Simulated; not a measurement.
The gradient vanishes at this geometry of H4ORe (charge +1), reached from a start meant as [Re(O)H4]+ (point group C2v).

```xyz
6

Re     0.6258     0.0000     0.0000
O      2.2911     0.0000     0.0000
H     -0.0660     1.5161     0.0000
H     -1.3925     0.4106     0.0000
H     -1.3925    -0.4106     0.0000
H     -0.0660    -1.5161     0.0000
```
Charge +1, spin multiplicity 1.

Problem. Minimum or saddle, according to PBE/def2-TZVP with def2 ECPs, restricted?

Solution. First-order saddle, 381i cm⁻¹. Modes (cm⁻¹): 381i, 304, 713, 746, 766, 871, 1041, 1093, 1310, 2024, 2062, 3307. The lowest imaginary mode moves mainly H4, H5. Stepping along it and relaxing lowers the energy by 55.8 kcal/mol: it rearranges (lost H4–H5), and the centre is five-coordinate with largest angles of 131° and 118°, and the point group is then Cs (minimum). Spin–orbit coupling is left out, which matters for heavy atoms.
